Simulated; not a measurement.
Gas-phase reaction R1 → P1, each structure at its B3LYP-D3(BJ)/def2-TZVP stationary point, reached from a drawn start; harmonic modes at that level show minima.
P1, ClGeH7OSi (SMILES [OH][GeH3].[SiH3]Cl) (charge 0, multiplicity 1):
```tsv
atom	x (Å)	y (Å)	z (Å)
Si	-1.9490	-0.0110	0.8751
Cl	-1.3005	-1.9772	0.6540
H	-3.0113	-0.0391	1.9012
H	-2.4855	0.4590	-0.4115
H	-0.8182	0.8082	1.3426
O	0.3654	0.0338	-1.3456
Ge	1.9629	0.3317	-0.5775
H	0.1050	-0.8928	-1.2941
H	2.1595	1.8455	-0.7111
H	1.9174	-0.1063	0.8986
H	3.0544	-0.4519	-1.3316
```
R1, ClGeH7OSi (SMILES O[SiH3].[Cl][GeH3]) (charge 0, multiplicity 1):
```xyz
11

Cl    -0.632    -2.346     0.416
Ge    -2.089    -0.797    -0.133
H     -3.314    -1.562    -0.648
H     -1.432     0.048    -1.224
H     -2.386    -0.009     1.143
Si     1.849     1.025    -0.157
O      0.852     0.482     1.042
H      1.868     2.497    -0.036
H      1.341     0.644    -1.499
H      3.225     0.489    -0.017
H      0.719    -0.472     1.114
```

P less R. No zero-point or thermal terms; no spin–orbit coupling. One arrangement of each flexible species, with no search for the lowest. No counterpoise correction.

Correlated levels freeze the cores. In cc and def2 sets filled d and f shells under p-block atoms count as core.

Programs: an electronic-structure code. All values are computed, each at the level named.

Total energies in hartree:

| structure | PBE/def2-TZVPPD | r2SCAN/def2-TZVPPD | CCSD(T)/def2-TZVPPD |
|---|---|---|---|
| P1 | -2905.484904 | -2906.130945 | -2903.648411 |
| R1 | -2905.501134 | -2906.147916 | -2903.664624 |

Task: Work out the reaction energy at each level in kJ/mol (1 hartree = 2625.49964 kJ/mol), and say how far PBE/def2-TZVPPD lies from CCSD(T)/def2-TZVPPD.

Result: 
- PBE/def2-TZVPPD: (-2905.484904) − (-2905.501134) = 0.016230 hartree = 42.6 kJ/mol
- r2SCAN/def2-TZVPPD: (-2906.130945) − (-2906.147916) = 0.016971 hartree = 44.6 kJ/mol
- CCSD(T)/def2-TZVPPD: (-2903.648411) − (-2903.664624) = 0.016213 hartree = 42.6 kJ/mol
PBE/def2-TZVPPD less CCSD(T)/def2-TZVPPD: 0.0 kJ/mol. CCSD(T)/def2-TZVPPD is the level counted from, the highest shown, and no exact or measured value.
